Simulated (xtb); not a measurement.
xtb input (GFN2-xTB):

```bash
xtb mol.xyz --gfn 2 --sp --chrg 0 --uhf 0
```
mol.xyz:
```
10

C     -1.50946924     0.13525764    -0.02954702
C     -0.14239834    -0.47916042    -0.10548602
C      1.02416038     0.26214254    -0.58559615
O      0.83826806     0.01922124     0.81226500
H     -2.05693779    -0.25112328     0.83255523
H     -2.08462067    -0.10001904    -0.92820269
H     -1.43877541     1.21922918     0.06660483
H     -0.11998649    -1.56214571    -0.21072859
H      0.90406969     1.29704488    -0.89351414
H      1.85634933    -0.26619438    -1.04105945
```

End of the output:

```
         :::::::::::::::::::::::::::::::::::::::::::::::::::::
         ::                     SUMMARY                     ::
         :::::::::::::::::::::::::::::::::::::::::::::::::::::
         :: total energy             -13.515501673211 Eh    ::
         :: gradient norm              0.041168510333 Eh/a0 ::
         :: HOMO-LUMO gap              8.702919456322 eV    ::
         ::.................................................::
         :: SCC energy               -13.666323980653 Eh    ::
         :: -> isotropic ES            0.022597903770 Eh    ::
         :: -> anisotropic ES          0.000940705730 Eh    ::
         :: -> anisotropic XC          0.003074148736 Eh    ::
         :: -> dispersion             -0.003836113788 Eh    ::
         :: repulsion energy           0.150822307442 Eh    ::
         :: add. restraining           0.000000000000 Eh    ::
         :: total charge              -0.000000000000 e     ::
         :::::::::::::::::::::::::::::::::::::::::::::::::::::

           -------------------------------------------------
          |                Property Printout                |
           -------------------------------------------------

    * Orbital Energies and Occupations

         #    Occupation            Energy/Eh            Energy/eV
      -------------------------------------------------------------
         1        2.0000           -0.7100719             -19.3220
         2        2.0000           -0.6345540             -17.2671
         3        2.0000           -0.6182561             -16.8236
         4        2.0000           -0.5917578             -16.1025
         5        2.0000           -0.5598589             -15.2345
         6        2.0000           -0.5318895             -14.4734
         7        2.0000           -0.5179617             -14.0945
         8        2.0000           -0.4980176             -13.5517
         9        2.0000           -0.4790381             -13.0353
        10        2.0000           -0.4676425             -12.7252
        11        2.0000           -0.4445689             -12.0973
        12        2.0000           -0.4165179             -11.3340 (HOMO)
        13                         -0.0966914              -2.6311 (LUMO)
        14                          0.0469702               1.2781
Note: The following floating-point exceptions are signalling: IEEE_UNDERFLOW_FLAG IEEE_DENORMAL
normal termination of xtb
        15                          0.0851579               2.3173
        16                          0.1293912               3.5209
        17                          0.1479401               4.0257
        18                          0.1642705               4.4700
        19                          0.2005287               5.4567
        20                          0.2136103               5.8126
        21                          0.3125213               8.5041
        22                          0.3449691               9.3871
      -------------------------------------------------------------
                  HL-Gap            0.3198264 Eh            8.7029 eV
             Fermi-level           -0.2566047 Eh           -6.9826 eV

     #   Z          covCN         q      C6AA      α(0)
     1   6 C        3.751    -0.115    22.770     6.805
     2   6 C        3.728     0.109    18.882     6.204
     3   6 C        3.677     0.059    19.805     6.375
     4   8 O        1.695    -0.342    19.750     6.000
     5   1 H        0.924     0.058     2.218     2.329
     6   1 H        0.924     0.046     2.365     2.405
     7   1 H        0.924     0.060     2.204     2.322
     8   1 H        0.925     0.036     2.498     2.471
     9   1 H        0.925     0.046     2.371     2.408
    10   1 H        0.925     0.043     2.412     2.429

 Mol. C6AA /au·bohr⁶  :        736.246897
 Mol. C8AA /au·bohr⁸  :      15529.515093
 Mol. α(0) /au        :         39.747592

Wiberg/Mayer (AO) data.
largest (>0.10) Wiberg bond orders for each atom

 ---------------------------------------------------------------------------
     #   Z sym  total        # sym  WBO       # sym  WBO       # sym  WBO
 ---------------------------------------------------------------------------
     1   6 C    3.993 --     2 C    1.019     7 H    0.983     6 H    0.980
                             5 H    0.979
     2   6 C    3.914 --     1 C    1.019     3 C    0.994     8 H    0.965
                             4 O    0.930
     3   6 C    3.911 --     2 C    0.994    10 H    0.975     9 H    0.974
                             4 O    0.945
     4   8 O    1.953 --     3 C    0.945     2 C    0.930
     5   1 H    0.997 --     1 C    0.979
     6   1 H    0.998 --     1 C    0.980
     7   1 H    0.996 --     1 C    0.983
     8   1 H    0.999 --     2 C    0.965
     9   1 H    0.998 --     3 C    0.974
    10   1 H    0.998 --     3 C    0.975
 ---------------------------------------------------------------------------

Topologies differ in total number of bonds
Writing topology from bond orders to xtbtopo.mol

molecular dipole:
                 x           y           z       tot (Debye)
 q only:       -0.480      -0.027      -0.764
   full:       -0.452      -0.052      -0.818       2.381
molecular quadrupole (traceless):
                xx          xy          yy          xz          yz          zz
 q only:        0.692       0.087       0.532      -2.178      -0.219      -1.224
  q+dip:        0.533      -0.297       2.233      -3.063      -0.356      -2.766
   full:        0.652      -0.007       1.523      -2.824      -0.351      -2.175

           -------------------------------------------------
          | TOTAL ENERGY              -13.515501673211 Eh   |
          | GRADIENT NORM               0.041168510333 Eh/α |
          | HOMO-LUMO GAP               8.702919456322 eV   |
           -------------------------------------------------

------------------------------------------------------------------------
------------------------------------------------------------------------
 total:
 SCF:
```
